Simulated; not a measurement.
Species: the lithium ion Li2+. Configuration: 1s1. Calculated with a radial shooting solver on a logarithmic mesh with Libxc functionals: Dirac Kohn-Sham, BP86, spin-unpolarised, spherical densities, point nucleus.

Normalised radial functions P(r) = r R(r) (large component), r in bohr:

```
   r/bohr * 1s1/2 (the largest magnitude, 1.26, reaches the edge; | marks zero)
  0.02275 |         *
  0.02465 |         *
  0.02649 |          *
  0.02869 |           *
  0.03083 |            *
   0.0334 |             *
   0.0359 |              *
  0.03889 |               *
  0.04179 |                *
  0.04527 |                 *
  0.04865 |                  *
   0.0527 |                   *
  0.05664 |                    *
  0.06135 |                      *
  0.06593 |                       *
  0.07142 |                         *
  0.07676 |                          *
  0.08315 |                            *
  0.08936 |                              *
   0.0968 |                                *
    0.104 |                                 *
   0.1127 |                                   *
   0.1211 |                                     *
   0.1312 |                                       *
    0.141 |                                        *
   0.1527 |                                          *
   0.1641 |                                            *
   0.1778 |                                              *
   0.1911 |                                               *
    0.207 |                                                 *
   0.2224 |                                                  *
    0.241 |                                                   *
    0.259 |                                                    *
   0.2805 |                                                     *
   0.3015 |                                                      *
   0.3266 |                                                      *
   0.3509 |                                                      *
   0.3802 |                                                      *
   0.4086 |                                                     *
   0.4426 |                                                    *
   0.4756 |                                                   *
   0.5152 |                                                 *
   0.5537 |                                               *
   0.5998 |                                            *
   0.6446 |                                          *
   0.6983 |                                      *
   0.7504 |                                   *
   0.8129 |                                *
   0.8736 |                             *
   0.9464 |                         *
    1.017 |                      *
    1.102 |                  *
    1.184 |               *
    1.283 |            *
    1.378 |          *
    1.493 |        *
    1.605 |      *
    1.738 |    *
    1.868 |   *
    2.024 |  *
```

1s1/2: eigenvalue -99.124 eV, 0 radial nodes, <r> = 0.513 bohr, 90 % of the charge inside 0.916 bohr.

Timing: the run behind this took 0.03 s of wall time on one thread (processor not recorded).
